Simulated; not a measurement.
Input for the program: U-CCSD(T)/def2-TZVPP on H6InN (SMILES N.[InH3]), a point of a bond scan (R = 2.738 Å). Elements past Kr take the def2 small-core potentials; no spin–orbit coupling. The run froze 10 orbitals, filled d shells among them.

Input:
```yaml
crystal:
  periodic: [false, false, false]
  atoms:
    - {symbol: In, position_ang: [-0.31955275, -0.04954558, 0.23611155]}
    - {symbol: H, position_ang: [0.53990226, -0.80253551, 1.55008233]}
    - {symbol: H, position_ang: [-0.72353603, 1.64023886, 0.35273930]}
    - {symbol: H, position_ang: [-1.21100691, -1.05393768, -0.87234772]}
    - {symbol: N, position_ang: [1.61916781, 0.25104651, -1.19637280]}
    - {symbol: H, position_ang: [0.90861591, 1.45112437, -3.55281621]}
    - {symbol: H, position_ang: [2.04781425, -0.64205645, -1.41350722]}
    - {symbol: H, position_ang: [2.31473594, 0.83317866, -0.74269321]}
basis:
  gaussian:
    orbitals: def2-TZVPP
correlation: {method: ccsd_t, electrons: outside_noble_gas}
scf: {omitted_lower_state_checks: [cluster_reference]}
magnetization: {spin_polarized: true, initial_magnetization: 0}
```

It printed:

```
WARN dft: RAYON_NUM_THREADS=1 ignored (pool sized by the plan → 1); use --threads N
Functional definition: HF
these checks for a lower state are left out or cut short: cluster_reference
integrals: 0.76 GiB planned
1121 factors; integrals over basis functions are off by at most 1.1e-3 eV
mean field: 0.54 GiB planned
mean field evaluation 1: about -6711.3971 eV, gradient 2.8e1 eV
mean field evaluation 2: about -6711.4000 eV, gradient 2.8e1 eV
mean field evaluation 4: about -6717.2236 eV, gradient 3.7e0 eV
mean field evaluation 8: about -6717.5407 eV, gradient 7.2e-2 eV
mean field evaluation 16: about -6717.5365 eV, gradient 4.0e-4 eV
mean field evaluation 32: about -6721.5886 eV, gradient 1.2e-6 eV
mean field evaluation 64: about -6716.7538 eV, gradient 1.3e1 eV
mean field evaluation 96: about -6717.5365 eV, gradient 2.5e-2 eV
mean field -6721.58857137 eV, -247.0138239414 hartree, gradient 1.2e-6 eV, S^2 0.994563; 7 other end points of the search recorded, 0 dependent functions left out
10 core orbitals not correlated, not the lowest: weight in the atoms' cores, before any rotation towards them, 0.973 or more for the frozen orbitals, at most 0.022 for the correlated occupied ones
reference -6721.58857137 eV, -247.0138239414 hartree; 7, 7 occupied and 148, 148 virtual orbitals, 1121 factors
second order -7.53309733 eV of doubles, -0.00000000 eV of singles
coupled cluster: 1.85 GiB planned
cycle   1  -8.25656106 eV  change   -7.2e-1 eV  update   6.8e-2
cycle   2  -8.57055113 eV  change   -3.1e-1 eV  update   2.5e-2
cycle   3  -8.59950192 eV  change   -2.9e-2 eV  update   1.2e-2
cycle   4  -8.60038294 eV  change   -8.8e-4 eV  update   6.4e-3
cycle   5  -8.60221861 eV  change   -1.8e-3 eV  update   4.5e-3
cycle   6  -8.60405791 eV  change   -1.8e-3 eV  update   2.8e-3
cycle   7  -8.60468569 eV  change   -6.3e-4 eV  update   1.8e-3
cycle   8  -8.60545577 eV  change   -7.7e-4 eV  update   1.2e-3
cycle   9  -8.60567092 eV  change   -2.2e-4 eV  update   1.0e-3
cycle  10  -8.60593241 eV  change   -2.6e-4 eV  update   8.5e-4
cycle  11  -8.60678687 eV  change   -8.5e-4 eV  update   6.3e-4
cycle  12  -8.60681610 eV  change   -2.9e-5 eV  update   3.1e-4
cycle  13  -8.60679603 eV  change    2.0e-5 eV  update   1.2e-4
cycle  14  -8.60669039 eV  change    1.1e-4 eV  update   6.5e-5
cycle  15  -8.60667516 eV  change    1.5e-5 eV  update   4.4e-5
cycle  16  -8.60667728 eV  change   -2.1e-6 eV  update   3.0e-5
cycle  17  -8.60668389 eV  change   -6.6e-6 eV  update   1.9e-5
cycle  18  -8.60668425 eV  change   -3.6e-7 eV  update   9.4e-6
coupled cluster: 1.86 GiB planned
perturbative correction -0.22376017 eV, -0.0082230347 hartree
WARN: the results are in doubt because among natural orbitals the method converges to other amplitudes
Total energy: -6730.41901579 eV, -247.3383367885 hartree
In doubt: among natural orbitals the method converges to other amplitudes
Checks for a lower state left out: cluster_reference
```

The run converged. Its determinant has ⟨S²⟩ = 0.99, a mixture of spin states.

Warnings raised: other amplitudes.

Cost: about 90 core-seconds (a rough figure).
